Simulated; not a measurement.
The numbers below are computed, except where a source is named.
Q: Coulomb parameter of the 5f shell of the protactinium ion Pa3+ in the model configuration [Rn] 5f1 7s1, as a second difference U = [E(n + 0.5) + E(n - 0.5) - 2 E(n)] / (0.5)^2 with all orbitals relaxed. "Bare": the charge of the atom changes with n. "Screened": the 7s shell takes up the change at fixed total charge, which measures U(5f,5f) + U(7s,7s) - 2 U(5f,7s). Code: a radial shooting solver on a logarithmic mesh with Libxc functionals. Model: scalar-relativistic Kohn-Sham, LDA (Slater exchange, Perdew-Wang correlation), spin-unpolarised, spherical densities, finite nucleus; Fermi nuclear charge, rms radius 5.6995 fm. Estimate both.

A: U(bare) = 13.687 eV, U(screened by 7s) = 3.575 eV, against the Slater integral F0(5f,5f) = 17.605 eV with frozen orbitals.

Timing: 5 timed runs behind this took 0.12 to 0.15 s of wall time each (median 0.13 s), on one thread (processor not recorded).
